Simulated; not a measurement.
Results of a calculation; reference values are marked as such.
All-electron atom: Es85+ in [Ne] 3s2 3p2.

Level of theory: Dirac Kohn-Sham, PBE, spin-unpolarised, spherical densities, finite nucleus; open shells fill j = l - 1/2 first; Fermi nuclear charge, rms radius 5.85 fm (estimated from 0.836 A^(1/3) + 0.57 fm) (a radial shooting solver on a logarithmic mesh with Libxc functionals).

Energy parts (eV):
| part | energy |
|---|---|
| total | -645943.35 |
| kinetic | 888807.87 |
| electron-nucleus | -1574046.56 |
| Hartree | 45855.69 |
| exchange-correlation | -6560.34 |

Orbitals (lengths in bohr, moments of r in powers of bohr):
orbital,occ.,eigenvalue (eV),<r^2>,small-component weight
1s1/2,2,-147200.1,0.0002114,1.51e-01
2s1/2,2,-34885.06,0.003012,3.69e-02
2p1/2,2,-34150.16,0.002029,3.70e-02
2p3/2,4,-28477.40,0.003128,3.05e-02
3s1/2,2,-14037.88,0.01752,1.45e-02
3p1/2,2,-13768.76,0.01533,1.45e-02
3p3/2,0,-12211.44,0.01982,1.27e-02
3d3/2,0,-11890.41,0.01416,1.24e-02
3d5/2,0,-11563.42,0.01531,1.20e-02
4s1/2,0,-7446.540,0.06114,7.60e-03

The highest occupied level is 3p1/2 at -13768.8 eV. Summed over all electrons, <r^2> = 0.08870 bohr^2, which gives a Langevin (diamagnetic) susceptibility term of -0.0703 x 10^-6 cm^3/mol. The density falls to 0.001 e/bohr^3 at r = 0.39 bohr. For comparison, the ionisation energy in NIST's Atomic Spectra Database is 13810 eV (theoretical). In exact Kohn-Sham theory the highest level is minus the ionisation energy, but local and semilocal functionals leave it too shallow, through self-interaction and a potential that decays too fast; potentials with the right tail come closer. The electron density at the nucleus is 1.115e+07 e/bohr^3.

Beside tabulated values, note that spin-unpolarised runs miss the spin-polarisation part of the exchange energy of open shells.

Timing: the run behind this took 0.06 s on one thread (processor not recorded).
